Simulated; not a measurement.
Reactions of C$_{8}$H$_{18}$, SMILES `CCC(C)CC(C)C`.

Calculated with an electronic-structure code (gas phase, PBE0-D4/def2-TZVP geometries, no zero-point term in ΔE). CCSD(T)/CBS is the MP2 limit (def2-TZVPP, def2-QZVPP) plus CCSD(T) − MP2 in def2-TZVPP, frozen cores. This one scheme is used for every species, atoms too. No spin–orbit coupling; open shells (•) take unrestricted orbitals. Spin–orbit coupling would lower the free atoms: a little for C. def2 core potentials past Kr. Bonds to Br, Te are less sure, by a few kJ/mol each and by 10 to 20 or more in all where they break to atoms, as the def2 sets lack core-valence functions. Scalar relativity is left out up to krypton. Each species was taken in one conformer, which may not be the lowest.

Problem. Order these by ΔE at CCSD(T)/CBS, lowest first. (Estimate.)
A. `CCC(C)CC(C)C` + H₂ → `CC(C)CC(C)C` + CH₄
B. `CCC(C)CC(C)C` → 8 C• + 18 H•
C. `CCC(C)CC(C)C` + H₂ → `CC(C)C` + `CCCC`
D. `CCC(C)CC(C)C` → `CC(C)CC(C)C` + `[CH2]` (triplet)
E. `CCC(C)CC(C)C` + HBr → `CCC(C)Br` + `CC(C)C`
F. `CCC(C)CC(C)C` + H₂O → `CCC(C)O` + `CC(C)C`
G. `CCC(C)CC(C)C` + H₂O → `CCC(C)CO` + `CCC`
H. `CCC(C)CC(C)C` + `OB(O)[TeH]` → `CC(C)[Te]B(O)O` + `CCC(C)C`

Solution. A (-69.9 kJ/mol), C (-57.2 kJ/mol), H (-19.1 kJ/mol), E (-4.6 kJ/mol), F (+34.4 kJ/mol), G (+52.7 kJ/mol), D (+433.2 kJ/mol), B (+10378.1 kJ/mol).

Largest T1 diagnostic: 0.012, for `OB(O)[TeH]`.

Wall-clock times of runs on species here (2 to 26 atoms): PBE0-D4/def2-TZVPP single point (16 runs), 0.05 to 21 s each on 2 to 6 threads, plus one NVIDIA H100 GPU for 6 of the runs; PBE0-D4/def2-TZVP vibrational analysis (12 runs), 0.15 s to 3.1 min each on 2 to 4 threads, plus one NVIDIA H100 GPU for 2 of the runs. They ran on AMD EPYC 7R13 or Intel Xeon 6975P-C (where recorded). Some hosts and some GPUs were shared, and the program was a development build.
